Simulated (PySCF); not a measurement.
Choosing a molecule for a target property.

All species are isolated and taken at one optimised geometry (atoms past krypton carry core potentials, spin–orbit coupling is left out); the electronic structure was computed with PySCF and density fitting.

The conformers computed, where there is a choice (atom-mapped SMILES and torsion angles):
- `[CH3:1][CH2:2][c:3]1[cH:4][c:5]([CH3:6])[n:7]([SiH3:8])[cH:9]1`: C1–C2–C3–C4 -68°
- `[CH3:1][N:2]([CH3:3])[C:4](=[O:5])[SiH3:6]`: C1–N2–C4–O5 179°
- `[CH2:1]=[C:2]([CH3:3])/[CH:4]=[N:5]\[SiH2:6][C:7](=[CH2:8])[CH3:9]`: C1–C2–C4–N5 -38°, C4–N5–Si6–C7 98°, N5–Si6–C7–C8 -1°
- `[SiH3:1][N:2]([GeH3:3])[CH:4]1[CH2:5][CH2:6]1`: Si1–N2–C4–C5 -131°

The conformers of `N#C[C@@H]1CC[C@@H](F)C1` and `C#C[C@@H]1C[Si@@H](N)C[C@H]1C` aren't listed.

Question: Wanted: HOMO energy between -8 eV and -7.2 eV (PBE0/def2-SVPD) and lowest triplet excitation (Tamm–Dancoff) above 3.5 eV (TDA PBE0/def2-SVPD), at PBE0-D3(BJ)/def2-SVP geometries. Which candidate meets both?
A. `c1(cn([SiH3])c(c1)C)CC`
B. `C#C[C@@H]1C[Si@@H](N)C[C@H]1C`
C. `C=C(C)/C=N\[SiH2]C(=C)C`
D. `N#C[C@@H]1CC[C@@H](F)C1`
E. `CN(C)C(=O)[SiH3]`

Answer: B. Computed values:
```csv
species,HOMO energy,lowest triplet excitation (Tamm–Dancoff)
N#C[C@@H]1CC[C@@H](F)C1,-9.32 eV,6.24 eV
C#C[C@@H]1C[Si@@H](N)C[C@H]1C,-7.25 eV,5.24 eV
CN(C)C(=O)[SiH3],-7.07 eV,4.21 eV
C=C(C)/C=N\[SiH2]C(=C)C,-6.80 eV,2.99 eV
c1(cn([SiH3])c(c1)C)CC,-5.83 eV,4.00 eV
```

Question: Wanted: static isotropic polarisability below 110 au (PBE0/def2-SVPD) and dipole moment above 1 D (PBE0/def2-SVPD), at PBE0-D3(BJ)/def2-SVP geometries. Which candidate meets both?
A. `CN(C)C(=O)[SiH3]`
B. `CCc1cc(C)n([SiH3])c1`
C. `C=C(C)/C=N\[SiH2]C(=C)C`
D. `CC#[N]->[Zr]([Cl])([Cl])([Cl])([Cl])<-[N]#CC`
E. `[SiH3][N]([GeH3])C1CC1`

Answer: A. Computed values:
```csv
species,static isotropic polarisability,dipole moment
CN(C)C(=O)[SiH3],79.6 au,3.72 D
[SiH3][N]([GeH3])C1CC1,99.6 au,0.86 D
CCc1cc(C)n([SiH3])c1,118.3 au,1.16 D
C=C(C)/C=N\[SiH2]C(=C)C,120.7 au,2.14 D
CC#[N]->[Zr]([Cl])([Cl])([Cl])([Cl])<-[N]#CC,168.9 au,0.35 D
```

Question: Wanted: lowest singlet excitation below 5.4 eV (TDDFT PBE0/def2-SVPD) and electronic spatial extent ⟨r²⟩ about the centre of nuclear charge below 1600 bohr² (PBE0/def2-SVPD), at PBE0-D3(BJ)/def2-SVP geometries. Which candidate meets both?
A. `C=C(C)/C=N\[SiH2]C(=C)C`
B. `CCc1cc(C)n([SiH3])c1`
C. `[N]([GeH3])(C1CC1)[SiH3]`
D. `CN(C)C(=O)[SiH3]`

Answer: D. Computed values:
| species | lowest singlet excitation | electronic spatial extent ⟨r²⟩ about the centre of nuclear charge |
| --- | --- | --- |
| C=C(C)/C=N\[SiH2]C(=C)C | 3.53 eV | 1889 bohr² |
| CN(C)C(=O)[SiH3] | 4.85 eV | 840 bohr² |
| CCc1cc(C)n([SiH3])c1 | 5.07 eV | 1835 bohr² |
| [N]([GeH3])(C1CC1)[SiH3] | 5.79 eV | 1267 bohr² |

Run times: 7 timed runs behind this (TDDFT PBE0/def2-SVPD; inputs of 15 to 22 atoms) took 99 s to 12 min of wall time each (median 5.1 min), on one thread of various Arm Neoverse and Intel Xeon processors (where recorded). Some hosts were shared, so the times are rough.
